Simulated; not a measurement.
Reactions of F₂H₃InSi, SMILES `[F][In]([F])[SiH3]`.

Calculated with an electronic-structure code (gas phase, PBE0-D4/def2-TZVP geometries, no zero-point term in ΔE). CCSD(T)/CBS is the MP2 limit (def2-TZVPP, def2-QZVPP) plus CCSD(T) − MP2 in def2-TZVPP, frozen cores. This one scheme is used for every species. Functionals use def2-TZVPP. def2 core potentials past Kr. For As, In, Se outer-core shells are correlated without core-valence functions, which leaves a few kJ/mol of doubt a bond. Scalar relativity is left out up to krypton. One conformer a species, not always the lowest.

```
                                                                           reaction  CCSD/CBS(def2) (kJ/mol)  B2PLYP (kJ/mol)  CCSD(T)/CBS(def2) (kJ/mol)
                       `[F][In]([F])[SiH3]` + `C[SeH]` → `C[Se][In]([F])[F]` + SiH₄                      -54              -53                         -56
          `[F][In]([F])[SiH3]` + `C=CB(C)Cl` → `C=CB(C)[SiH3]` + `[F][In]([F])[Cl]`                       83               88                          84
       `[F][In]([F])[SiH3]` + `N[SiH](Cl)Cl` → `[SiH3]N[SiH](Cl)Cl` + `[F][InH][F]`                       -7               -5                          -6
                           `[F][In]([F])[SiH3]` + H₂Se → `[F][In]([F])[SeH]` + SiH₄                      -55              -55                         -56
                  `[F][In]([F])[SiH3]` + `NB[SeH]` → `NB[Se][SiH3]` + `[F][InH][F]`                      -10               -7                         -12
`[F][In]([F])[SiH3]` + `C[AsH]C[SiH3]` → `[CH3][In]([F])[F]` + `[SiH3]C[AsH][SiH3]`                       -1                1                          -3
```

Largest T1 diagnostic: 0.017, for `[F][InH][F]`.

Wall times of runs on species here (3 to 14 atoms): PBE0-D4/def2-TZVPP single point (17 runs), 0.45 to 6 s each; MP2/def2-QZVPP single point (13 runs), 6.5 to 43 s each; PBE0-D4/def2-TZVP relaxation (17 runs), 2 to 89 s each; PBE0-D4/def2-TZVP vibrational analysis (14 runs), 4.5 s to 3.7 min each. They ran on 2 to 4 threads of various AMD EPYC and Arm Neoverse processors (where recorded). Some hosts were shared with other jobs. The program was a development build.
